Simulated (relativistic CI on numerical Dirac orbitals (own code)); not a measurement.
Radial parameters of Mt XLVI

Method of calculation: Dirac-Coulomb-Breit CI, orbitals from a KLI potential per configuration, model QED (radiative potential, 1s self-energy scaled to tabulated hydrogen-like ionisation energies), unscaled Slater integrals (own radial code, finite nucleus).

Slater integrals F^k, G^k are unscaled and averaged over j, outside the closed core [Kr] 4d10; ζ comes from projecting the Hamiltonian with its Breit term on Σ l·s of the shell.

- 4f¹⁴5s²5p²: F^2(5p,5p) = 211880, ζ(5p) = 1.2122e+06 cm⁻¹; <r>(5p) = 0.4861, <r^2>(5p) = 0.2655 (bohr units).
- 4f¹⁴5s5p³: F^2(5p,5p) = 211930, G^1(5s,5p) = 264680, ζ(5p) = 1.209e+06 cm⁻¹; <r>(5s) = 0.4449, <r^2>(5s) = 0.2212, <r>(5p) = 0.486, <r^2>(5p) = 0.2653 (bohr units).
- 4f¹⁴5s²5p5d: ζ(5p) = 1.2137e+06, F^2(5p,5d) = 202090, G^1(5p,5d) = 248290, G^3(5p,5d) = 159200, ζ(5d) = 124450 cm⁻¹; <r>(5p) = 0.4861, <r^2>(5p) = 0.2655, <r>(5d) = 0.5206, <r^2>(5d) = 0.3055 (bohr units).

Averages of the first 10 configurations, taken without configuration mixing, which lowers the lowest level and can move excited configurations by several eV; other configurations of the list can lie among them:

```tsv
Configuration	Parity	States	Average energy above the lowest level (eV)
4f¹⁴5s²5p²	even	15	299.5
4f¹⁴5s5p³	odd	40	556.6
4f¹⁴5s²5p5d	odd	60	562.2
4f¹⁴5p⁴	even	15	823.0
4f¹⁴5s²5d²	even	45	827.6
4f¹⁴5s²5p5f	even	84	781.8
4f¹⁴5s5p²5d	even	300	815.4
4f¹⁴5s²5p5g	odd	108	976.0
4f¹⁴5s²5f²	even	91	1264.7
4f¹⁴5s5p²5f	odd	420	1035.6
```

Time and hardware: the run behind this took 2.2 s of wall time on one thread (processor not recorded).
